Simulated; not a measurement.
Fractional charge and spin in the 6p shell of americium: the spin-up occupation runs from 2 to 3 and the spin-down occupation from 2 to 3; the fullest corner is Am, [Hg] 5f(up 3.5, down 3.5) 7s2 6p(up 3, down 3). Calculated with a radial shooting solver on a logarithmic mesh with Libxc functionals: scalar-relativistic Kohn-Sham, PBEsol, spin-polarised, spherical densities, finite nucleus; Fermi nuclear charge, rms radius of each element as measured or else 0.836 A^(1/3) + 0.57 fm. Energy (eV) above the fullest corner. The planes named below are the two flat planes that join the four corners, with an edge along up + down = one added electron.

down \ up       2    2.25     2.5    2.75       3
2          65.363  54.876  45.058  35.895  27.374
2.25       54.876  45.103  35.983  27.503  19.649
2.5        45.058  35.983  27.546  19.733  12.526
2.75       35.895  27.503  19.733  12.567   5.985
3          27.374  19.649  12.526   5.985   0.000

Corners above the fullest one (they belong to Am+ and the next ion): (up 3, down 2) 27.374 eV, (up 2, down 3) 27.374 eV, (up 2, down 2) 65.363 eV. With half an added electron in each spin the energy lies 0.173 eV from the planes, and with half an added electron in spin up alone -1.311 eV. The planes are only a guide here: the flat-plane condition holds for ground states with one frontier orbital, while this shell lies below other occupied shells, so the corners above the fullest one are inner-hole states and not the ground states of those ions.

Cost: 15 timed runs behind this took 0.37 to 4 s of wall time each (median 0.39 s), on one thread (processor not recorded).
